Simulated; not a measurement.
Two isomers of C3H9ClInN: A = `CC(C)[NH][InH][Cl]`, B = `CC[N](C)[InH][Cl]`.

Isolated molecules relaxed with PBE0-D4/def2-TZVP; ΔE leaves out vibrations. CBS: MP2 limit from def2 TZ/QZ plus the TZ coupled-cluster correction, frozen cores. Functionals use def2-TZVPP. Elements past krypton have def2 core potentials. For In outer-core shells are correlated without core-valence functions, which leaves a few kJ/mol of doubt a bond. Each species was taken in one conformer, which may not be the lowest.

A:

Z-matrix (Å, degrees):
```
C
C 1 1.515
H 1 1.091 2 111.0
H 1 1.096 2 110.6 3 -119.2
H 1 1.094 2 111.3 3 120.1
C 2 1.523 1 110.9 3 58.1
N 2 1.447 1 110.6 3 -177.6
H 2 1.102 1 107.3 3 -59.2
H 6 1.094 2 110.2 1 60.1
H 6 1.094 2 111.2 1 -60.4
H 6 1.093 2 110.9 1 179.6
In 7 1.991 2 130.5 1 -9.1
H 7 1.010 2 113.3 1 -178.8
Cl 12 2.346 7 106.1 2 -173.5
H 12 1.690 7 135.3 2 9.0
```

B:

Z-matrix (Å, degrees):
```
C
C 1 1.523
H 1 1.093 2 110.7
H 1 1.092 2 111.7 3 120.3
H 1 1.093 2 110.5 3 -119.9
N 2 1.446 1 114.6 3 -59.8
H 2 1.096 1 108.7 3 62.5
H 2 1.102 1 108.9 3 177.6
In 6 1.997 2 122.2 1 107.5
C 6 1.442 2 114.9 1 -70.0
Cl 9 2.340 6 109.9 2 -178.3
H 9 1.693 6 129.8 2 3.3
H 10 1.098 6 112.8 2 64.5
H 10 1.091 6 110.5 2 -175.4
H 10 1.100 6 110.8 2 -55.9
```

**Question.** Which is lower in electronic energy at CCSD(T)/CBS, and by how much? (Estimate.)

**Answer.** Computed: A, by 10.5 kcal/mol.

**Question.** Give E(B) − E(A) in kcal/mol with B2PLYP, CCSD/def2-TZVPP, CCSD(T)/def2-TZVPP, PBE-D4, PBE0-D4, MP2/def2-TZVPP, ωB97M-V. (Best estimate.)

**Answer.** The calculation gave: B2PLYP 9.7, CCSD/def2-TZVPP 10.4, CCSD(T)/def2-TZVPP 10.2, PBE-D4 9.2, PBE0-D4 9.9, MP2/def2-TZVPP 10.6, ωB97M-V 10.6. None reverses the order clearly.

Largest T1 diagnostic: 0.015.

From PBE to PBE0 (25 % exact exchange), in def2-TZVPP and without D4, E(B) − E(A) moves by +0.8 kcal/mol.

Wall times of runs on species here (15 atoms): PBE-D4/def2-TZVPP single point (2 runs), 7 to 14 s each; wB97M-V/def2-TZVPP single point (2 runs), 8.5 to 15 s each; PBE0-D4/def2-TZVPP single point (2 runs), 12 s each; CCSD(T)/def2-TZVPP single point (2 runs), 25 s each; PBE0-D4/def2-TZVP relaxation (2 runs), 33 to 61 s each. They ran on one NVIDIA H100 GPU, with 2 threads of AMD EPYC 7R13. The hosts and some GPUs were shared, so the times are rough. The program was a development build.
